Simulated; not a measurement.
An input meant for In3As3⁺ (charge 1, doublet; with a point charge).

```yaml
crystal:
  periodic: [false, false, false]
  atoms:
    - {symbol: In, position_ang: [1.539381, -2.028563, 0.942690]}
    - {symbol: In, position_ang: [2.063204, 1.176866, 1.028287]}
    - {symbol: In, position_ang: [-2.286072, 1.638133, -1.312852]}
    - {symbol: As, position_ang: [0.405643, 0.303476, -1.281485]}
    - {symbol: As, position_ang: [-0.818523, 0.437773, 1.016675]}
    - {symbol: As, position_ang: [-0.903632, -1.527685, -0.393325]}
basis:
  gaussian: {orbitals: def2-mTZVP, fitting: {mean_field: cc-pVTZ-jkfit}, point_charges: [{charge: 1.00, position_ang: [6.205, -0.048, -0.211]}]}
total_charge: 1
magnetization: {spin_polarized: true, initial_magnetization: 1}
hamiltonian: {xc: {name: BHLYP}}
scf: {lower_state_search: off}
output: {forces: true}
```

```sh
$ dft run in.yaml --threads 4 --pin off --events-out ev --progress --plain --max-ram 6963MiB
```

(1) Predict how the program answers.

Answers

(1) The input was rejected before any iteration.
```
Functional definition: BHLYP
Error: [file] the basis set cc-pVTZ-JKFIT has no functions for In
```

The run behind this (6 atoms in its input) lasted 0.05 s of wall time on 4 threads of Intel Xeon Platinum 8488C. The host was shared, and the program was a development build.
